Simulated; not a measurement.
A geometry optimisation was started from the structure below. [ZnI2]+ (intended: bonds Zn1–I2, Zn1–I3), all coordinates scaled by 1.25.

```xyz
3

Zn     0.0000     0.0000     0.0000
I     -0.2754     2.3754    -1.9019
I      0.2754    -2.3754     1.9019
```
Charge +1, spin multiplicity 2.

Describe the outcome of relaxing it with PBE0/def2-TZVP with def2 ECPs, unrestricted.

After 6 energy evaluations the energy has fallen by 1.81 eV and the intended bonds are there. The end point (D∞h): minimum.

Final geometry:
```xyz
3

Zn     0.0000     0.0000     0.0000
I     -0.2201     1.8982    -1.5198
I      0.2201    -1.8982     1.5198
```

At the end point <S²> = 0.76. Spin–orbit coupling is left out, which matters for heavy atoms. The multiplicity was held at 2; other spin states were not compared, and one may lie lower. Bonds are judged by distance (1.2 times the sum of covalent radii, 1.32 for bridging hydrogen, 1.5 where pieces are held stiffly; atoms across a flat four-ring of two O, N, S or halogen bridges, and doubly bridged s-block atoms, are not joined).
